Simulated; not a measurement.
Species: As IV. Configuration: [Ar] 3d10 4s2 (the NIST ground configuration). Calculated with a radial shooting solver on a logarithmic mesh with Libxc functionals: scalar-relativistic Kohn-Sham, LB94 model potential, spin-unpolarised, spherical densities, finite nucleus; Fermi nuclear charge, rms radius 4.0968 fm.

Normalised radial functions P(r) = r R(r), r in bohr:

r,3s,3p
0.006873,0.2631,0.0189
0.01042,0.3460,0.0399
0.01579,0.4213,0.0822
0.02375,0.4469,0.1602
0.036,0.3544,0.2962
0.05414,0.0767,0.4880
0.08207,-0.3796,0.6843
0.1244,-0.7527,0.7029
0.1871,-0.5667,0.3041
0.2836,0.3738,-0.5429
0.4265,1.3054,-1.2685
0.6465,1.3058,-1.2620
0.9801,0.6087,-0.6653
1.474,0.1260,-0.1754
2.234,0.0082,-0.0172
3.387,0.0001,-0.0004
5.093,0.0000,0.0000
7.72,0.0000,0.0000

3s: eigenvalue -234.89 eV, 2 radial nodes at r = 0.0586, 0.247 bohr, <r> = 0.600 bohr, 90 % of the charge inside 0.896 bohr. 3p: eigenvalue -178.65 eV, 1 radial node at r = 0.221 bohr, <r> = 0.618 bohr, 90 % of the charge inside 0.948 bohr.

Timing: the run behind this took 2.2 s of wall time on one thread (processor not recorded).
